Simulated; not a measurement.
All-electron atom: Rb III in [Ar] 3d10 4s1 4p6 (not the ground configuration).

Calculated with a radial shooting solver on a logarithmic mesh with Libxc functionals: scalar-relativistic Kohn-Sham, OLYP, spin-unpolarised, spherical densities, point nucleus.

Energy parts (hartree):
part                       energy
total                 -2980.66692
kinetic                3052.77110
electron-nucleus      -7156.82122
Hartree                1224.76366
exchange-correlation   -101.38046

Orbitals (lengths in bohr, moments of r in powers of bohr; <r^-3> diverges for s and p1/2):
orbital  occ.  eigenvalue (hartree)       <r^4>  <r^-3>   <1/r>
1s          2             -553.2273  0.00001235       -   37.87
2s          2             -74.67628    0.002398       -   8.434
2p          6             -66.30501    0.001730    1644   8.240
3s          2             -11.77410      0.1402       -   2.811
3p          6              -9.08595      0.1637   249.9   2.658
3d         10              -4.64248      0.2310   31.15   2.399
4s          1              -1.88111       7.913       -  0.9438
4p          6              -1.26547       14.73   27.26  0.8129

The highest occupied level is 4p at -34.435 eV. The density falls to 0.001 e/bohr^3 at r = 3.44 bohr.

Time and hardware: the calculation behind this took 0.13 s of wall time on one thread (processor not recorded).
